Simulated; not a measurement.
Values are calculated unless marked as measured or tabulated.
Pa XXV, 67 electrons, occupied as [Kr] 4d10 4f14 5s2 5p5 (the NIST ground configuration).

Level of theory: Dirac Kohn-Sham, exchange-only PBE, spin-unpolarised, spherical densities, finite nucleus; open shells fill j = l - 1/2 first; Fermi nuclear charge, rms radius 5.6995 fm (a radial shooting solver on a logarithmic mesh with Libxc functionals).

Energy parts (eV):
| part | energy |
|---|---|
| total | -736370.14 |
| kinetic | 896814.23 |
| electron-nucleus | -1855903.71 |
| Hartree | 234742.21 |
| exchange | -12022.87 |

Orbitals (lengths in bohr, moments of r in powers of bohr; r(max) is where P^2 peaks; r(90%) holds 90 % of the orbital's charge):
orbital  occ.  eigenvalue (eV)    r(max)      <r>  <1/r>  r(90%)
1s1/2       2        -113226.1  0.008290  0.01388  120.1  0.0257
2s1/2       2        -21541.63   0.04938  0.05749  30.31  0.0909
2p1/2       2        -20806.85   0.03532  0.04660  30.29  0.0788
2p3/2       4        -17180.53   0.04412  0.05668  22.51  0.0921
3s1/2       2        -5846.430    0.1392   0.1495  11.05   0.221
3p1/2       2        -5508.510    0.1289   0.1405  10.97   0.213
3p3/2       4        -4673.839    0.1464   0.1586  8.913   0.238
3d3/2       4        -4130.181    0.1126   0.1368  8.818   0.213
3d5/2       6        -3959.504    0.1173   0.1422  8.398   0.220
4s1/2       2        -1894.929    0.3095   0.3243  4.757   0.464
4p1/2       2        -1742.061    0.3053   0.3225  4.652   0.467
4p3/2       4        -1523.104    0.3391   0.3578  3.948   0.516
4d3/2       4        -1276.985    0.3266   0.3539  3.774   0.524
4d5/2       6        -1236.162    0.3363   0.3644  3.629   0.538
4f5/2       6        -912.9309    0.2855   0.3511  3.376   0.542
4f7/2       8        -902.1703    0.2897   0.3560  3.322   0.548
5s1/2       2        -814.6986    0.6287   0.6449  2.240   0.901
5p1/2       2        -751.8088    0.6426   0.6619  2.155   0.931
5p3/2       3        -689.6060    0.7021   0.7186  1.918    1.01
5d3/2       0        -591.2276    0.7361   0.7592  1.777    1.08
5d5/2       0        -579.9978    0.7528   0.7748  1.731    1.10
6s1/2       0        -457.3472     1.131    1.106  1.286    1.52

The highest occupied level is 5p3/2 at -689.61 eV. The density falls to 0.001 e/bohr^3 at r = 1.57 bohr. For comparison, the ionisation energy in NIST's Atomic Spectra Database is 720 eV (theoretical). In exact Kohn-Sham theory the highest level is minus the ionisation energy, but local and semilocal functionals leave it too shallow, through self-interaction and a potential that decays too fast; potentials with the right tail come closer.

Beside tabulated values, note that spin-unpolarised runs miss the spin-polarisation part of the exchange energy of open shells.

Cost: the run behind this took 0.15 s on one thread (processor not recorded).
